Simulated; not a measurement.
Trend from Fe4+ to Hs4+: ionisation energy by Delta-SCF between NIST ground configurations, and size. All-electron calculation, Dirac Kohn-Sham, PBE, spin-unpolarised, spherical densities, point nucleus; open shells are shared between the two j in proportion to 2j + 1. Program: a radial shooting solver on a logarithmic mesh with Libxc functionals.

| species | configuration | configuration of the ion | IE (eV) | NIST (eV) | kind | -e(HOMO) (eV) | outermost | <r> outermost (bohr) | r at 0.001 e/bohr^3 (bohr) |
|---|---|---|---|---|---|---|---|---|---|
| Fe4+ | [Ar] 3d4 | [Ar] 3d3 | 74.419 | 75.0 | semi-emp. | 63.291 (3d5/2) | 3d5/2 | 0.922 | 2.51 |
| Ru4+ | [Kr] 4d4 | [Kr] 4d3 | 59.604 | 59 | theory | 51.685 (4d5/2) | 4d5/2 | 1.37 | 3.01 |
| Os4+ | [Xe] 4f14 5d4 | [Xe] 4f14 5d3 | 55.091 | 55 | theory | 47.554 (5d5/2) | 5d5/2 | 1.55 | 3.19 |
| Hs4+ | [Rn] 5f14 6d4 | [Rn] 5f14 6d3 | 50.271 | 51.2 | semi-emp. | 43.083 (6d5/2) | 6d5/2 | 1.80 | 3.43 |

Reference values: NIST Atomic Spectra Database (exp. = measured, semi-emp. = semi-empirical, theory = theoretical value adopted there). Spin polarisation and multiplet splitting are left out, so open shells lie too high by an amount that depends on their filling. Sharing an open shell by 2j + 1 raises it above the true ground level by a part of the spin-orbit splitting, which enters the differences from NIST.

Beside tabulated values, note that spin-unpolarised runs miss the spin-polarisation part of the exchange energy of open shells.

Time and hardware: 8 timed runs behind this needed 0.07 to 0.21 s of wall time each (median 0.12 s), on one thread (processor not recorded).
